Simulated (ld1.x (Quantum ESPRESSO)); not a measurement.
# PBEsol RRKJ dataset for K, scalar-relativistic all-electron reference.

ld1.x (Quantum ESPRESSO) 7.5 input, shortened:

```
&input
   title='K', zed=19., rel=1, dft='PBESOL', iswitch=3,
   config='[Ar] 3d-2 4s1 4p0'
 /
 &inputp
   pseudotype=2, tm=.false., rho0=0.02, lloc=0,
   nlcc=.true., rcore=3.20
 /
3
4P  2  1   0.00   0.00  4.00  4.00  0.0
3D  3  2  -2.00   0.45  4.55  4.55  0.0
4S  1  0   1.00   0.00  4.20  4.20  0.0
 &test
   configts(1)='4s1 4p0'
 /
```

All-electron outer shells of the reference configuration (PBEsol, scalar-relativistic, ld1.x):

```csv
shell,level (eV),outermost node (bohr),outermost maximum (bohr)
3s,-35.27,0.48,1.08
3p,-18.80,0.45,1.15
4s,-2.30,1.59,4.23
4p,-0.79,1.88,5.71
```

Question: Does the generator finish with these settings?

Answer: No. ld1.x (Quantum ESPRESSO) 7.5 stopped with "compute_chi: n is too large": the Bessel-function wave could not be built (negative determinant in compute_phi), and the routine for χ then failed on it.

Run time: the calculation behind this lasted 0.1 s of wall time on one thread (processor not recorded).
